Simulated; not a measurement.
Reactions of `BC(O)CC`.

Gas-phase electronic energies from the program, PBE0-D4/def2-TZVP geometries. CBS: MP2 limit from def2 TZ/QZ plus the TZ coupled-cluster correction, frozen cores. This one scheme is used for every species. def2 core potentials past Kr. For Ga, Ge, Zr outer-core shells are correlated without core-valence functions, which leaves a few kJ/mol of doubt a bond. Scalar relativity is left out up to krypton. Each species was taken in one conformer, which may not be the lowest. Close contacts that the SMILES don't draw, and that count in the energies: O···B 1.67 Å in `BC(O)CC`; B···O 1.72 Å in `BOC(B)O`; O···B 1.68 Å in `BCO`.

```tsv
reaction	HF/CBS(def2) (kJ/mol)
`BC(O)CC` + `CCO` → `BOCC` + `CCCO`	-182
`BC(O)CC` + `[NH2][GeH3]` → `B[NH][GeH3]` + `CCCO`	-173
`BC(O)CC` + H₂O → `CCC(O)O` + BH₃	-2
`BC(O)CC` + `BO` → `BOC(B)O` + `CC`	36
`BC(O)CC` + `[SiH3]N[SiH3]` → `BN([SiH3])[SiH3]` + `CCCO`	-146
`BC(O)CC` + `NC=O` → `CCC(N)=O` + `BCO`	-12
`BC(O)CC` + `[NH2][GaH2]` → `B[NH][GaH2]` + `CCCO`	-163
`BC(O)CC` + H₂ → `CCCO` + BH₃	-66
`BC(O)CC` + `CC[O][Zr]([OH])([OH])[O]CC` → `CC[O][Zr]([OH])([O]CC)[O]CC` + `BCO`	41
`BC(O)CC` + `N[SiH2][SiH3]` → `BN[SiH2][SiH3]` + `CCCO`	-165
```

(1) Give the CCSD(T)/CBS values in the same order. (Estimate.)

Largest T1 diagnostic: 0.016, for `NC=O`.

## Answers

(1) The calculation gave: -144, -140, 50, 56, -119, -6, -124, -5, 51, -133 kJ/mol.

Wall-clock times of runs on species here (2 to 27 atoms): PBE0-D4/def2-TZVP relaxation (24 runs), 0.15 s to 4.4 min each on 2 to 11 threads, plus one NVIDIA H100 GPU for 2 of the runs; PBE0-D4/def2-TZVP vibrational analysis (19 runs), 0.15 s to 3.5 min each on 2 to 4 threads. They ran on various AMD EPYC and Arm Neoverse processors (where recorded). Some hosts and some GPUs were shared, and the program was a development build.
